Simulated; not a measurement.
Cu(NCMe)(N(SiH3)2) (C₂H₉CuN₂Si₂). Total charge 0; triplet. Geometry r2SCAN-D4/def2-SVP; atoms count from 1.

```csv
atom,x (Å),y (Å),z (Å)
Cu1,0.0632,0.4889,-0.0684
N2,0.3068,1.5876,-1.4514
C3,0.4358,1.8503,-2.6548
C4,0.4299,0.9773,-3.8632
H5,1.3800,1.0842,-4.4112
H6,-0.3745,1.2885,-4.5495
H7,0.2842,-0.0878,-3.5920
N8,-0.1716,-0.4214,1.4832
Si9,-1.8064,-0.5931,2.0958
Si10,1.2627,-0.9443,2.3478
H11,-2.0606,-2.0142,2.4934
H12,-2.7866,-0.1897,1.0456
H13,-2.0091,0.2687,3.3043
H14,1.4729,-0.1070,3.5726
H15,2.4605,-0.8180,1.4665
H16,1.1128,-2.3701,2.7816
```

At PBE0-D4/def2-TZVP a singlet of charge 0 lies 3.09 eV below the triplet, each at its own geometry.

Q: Estimate the Mulliken populations from the PBE0/def2-TZVP orbitals of the program.

A: 
```
atom  charge (e)  spin (α − β)  d electrons
 Cu1       -0.07          0.52         9.51
  N2       -0.10          0.30            –
  C3       -0.03          0.66            –
  C4       -0.25         -0.03            –
  H5        0.13          0.01            –
  H6        0.13          0.01            –
  H7        0.10          0.08            –
  N8       -0.25          0.40            –
 Si9        0.22         -0.01            –
Si10        0.22         -0.01            –
 H11       -0.02          0.02            –
 H12       -0.02          0.00            –
 H13       -0.02          0.02            –
 H14       -0.02          0.02            –
 H15       -0.02          0.00            –
 H16       -0.02          0.02            –
```
Mulliken values and Mayer orders depend strongly on the basis.

Q: Where does the spin sit?

A: Summed by element: Cu 0.52, N 0.70, C 0.64, H 0.17, Si -0.03, of 2 unpaired in all. Largest on single atoms: C3 0.66, Cu1 0.52, N8 0.40.

Q: And the Mayer bond orders between bonded heavy atoms (over 0.3)?

A: Cu1–N2 1.07 (1.78 Å); Cu1–N8 1.02 (1.81 Å); N2–C3 2.03 (1.24 Å); C3–C4 0.89 (1.49 Å); N8–Si9 1.07 (1.75 Å); N8–Si10 1.07 (1.75 Å).
